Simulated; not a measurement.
Consider the cleavage of the Si–B bond: `CB[SiH2]S` + `BO` → `BO[SiH2]S` + `BC`.

Computed with an electronic-structure code on PBE0-D4/def2-TZVP structures; ΔE is electronic, products minus reactants. CCSD(T)/CBS is the MP2 limit (def2-TZVPP, def2-QZVPP) plus CCSD(T) − MP2 in def2-TZVPP, frozen cores. This one scheme is used for every species. DFT in def2-TZVPP. Each species was taken in one conformer, which may not be the lowest.

Problem. Is it downhill or uphill in electronic energy at CCSD(T)/CBS, and by how much? (Best estimate.)

Solution. Computed: Downhill: ΔE = -104.8 kJ/mol.

Problem. What do these levels give: PBE0-D4, r2SCAN0-D4, CAM-B3LYP-D4, ωB97X-V, HF/def2-SVP, HF/CBS(def2)? (An estimate is asked.)

Solution. The calculation gave: PBE0-D4 -89.1, r2SCAN0-D4 -102.7, CAM-B3LYP-D4 -110.1, ωB97X-V -102.8, HF/def2-SVP -112.9, HF/CBS(def2) -132.9 kJ/mol.

Problem. What do rigid-rotor, harmonic-oscillator terms from PBE0-D4/def2-TZVP frequencies (298.15 K, 1 bar) make of the CCSD(T)/CBS value? (Best estimate.)

Solution. The calculation gave: ΔZPE = -4.2 kJ/mol, ΔH = -109.3 kJ/mol, ΔS = -2 J/(mol·K), ΔG = -108.9 kJ/mol. Modes under 50 cm⁻¹ make the entropy rough.

Largest T1 diagnostic among the species: 0.014.

At CCSD(T), def2-SVP lies +14.8 kJ/mol from the extrapolated value and def2-TZVPP +0.4 kJ/mol. Leaving LDA and LC-ωPBE aside and taking each functional with its dispersion term where it has one, the values, not all of them listed here, spread over 33.4 kJ/mol, from BHLYP-D4 to PBE-D4.

Wall times of runs on species here (5 to 11 atoms): CCSD(T)/def2-SVP single point (4 runs), 0.3 to 3.7 s each; PBE0-D4/def2-TZVP vibrational analysis (4 runs), 13 s to 2.7 min each. They ran on 2 threads of Arm Neoverse V2 or Intel Xeon Platinum 8175M (where recorded). Some hosts were shared with other jobs. The program was a development build.
